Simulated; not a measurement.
A geometry optimisation was started from the structure below. F2H2O2Si (intended: SMILES O[Si](O)(F)F), flat 2D drawing taken as the geometry; pre-relaxed with PBE-D3(BJ)/def2-TZVP. The geometry shown is the pre-relaxed one.

```xyz
7

O     -1.6631     0.2705     0.0000
Si     0.0000     0.2639     0.0000
O      1.6631     0.2705     0.0000
F      0.0000     1.8892     0.0000
F      0.0000    -1.4191     0.0000
H     -2.0142    -0.6376     0.0000
H      2.0142    -0.6376     0.0000
```
Charge 0, spin multiplicity 1.

Where does a relaxation with frozen-core MP2/def2-TZVP, restricted take it?

After 7 energy evaluations the energy has fallen by 2.20 kJ/mol and the intended bonds are there. The end point (C2v): first-order saddle, 216i cm⁻¹. The lowest imaginary mode moves mainly H7, H6, O1, O3, F5. The symmetry of the start probably held the run here.
Displaced along the imaginary mode, the structure relaxes by a further 228.7 kJ/mol and now the bonds are those of the previous point (now against before: F–Si 1.57/1.59 against 1.61/1.66 Å; sorted bond angles differing by up to 70°; F–Si–O–H torsions 35/153° against 0/180°). The end point (Cs): first-order saddle, 220i cm⁻¹. The lowest imaginary mode moves mainly H7, H6.
Followed downhill from there, the structure relaxes by a further 7.05 kJ/mol and now the bonds are those of the previous point (now against before: another conformation, H–O–Si–O torsions 38/167° against 89°). The end point (C1): minimum.

Final geometry:
Bonds (Å): O1–Si2 1.623, O1–H6 0.962, Si2–O3 1.615, Si2–F4 1.578, Si2–F5 1.586, O3–H7 0.962; angles (°): Si2–O1–H6 118.7, O1–Si2–O3 109.8, O1–Si2–F4 112.5, O1–Si2–F5 109.5, O3–Si2–F4 107.0, O3–Si2–F5 112.4, F4–Si2–F5 105.6, Si2–O3–H7 118.1.

Bonds are judged by distance (1.2 times the sum of covalent radii, 1.32 for bridging hydrogen, 1.5 where pieces are held stiffly; atoms across a flat four-ring of two O, N, S or halogen bridges, and doubly bridged s-block atoms, are not joined).
